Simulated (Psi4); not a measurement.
C₂H₃Br₂Ga, singlet, geometry from GFN2-xTB (such geometries of metal compounds can be far from the true shape).

Psi4 was given this input:
```
memory 2 GB

molecule mol {
0 1
  Ga    0.065890   -0.278949   -0.308863
  Br    1.538056    1.472542   -0.593207
  Br   -1.379690   -0.172304    1.484014
  C    -0.028302   -1.890082   -1.532985
  C    -0.911823   -2.843237   -1.281118
  H     0.650255   -1.946618   -2.379931
  H    -1.003951   -3.723972   -1.902375
  H    -1.590959   -2.790430   -0.436580
}

set basis pcseg-1
set reference rks

energy('pbe0')
print_variables()
```

Predict the dipole moment from PBE0/pcseg-1 in Psi4.

2.53 D

What number of basis functions does PBE0/pcseg-1 give?

124

Roughly what does it cost on one core?

roughly 15 core-seconds.
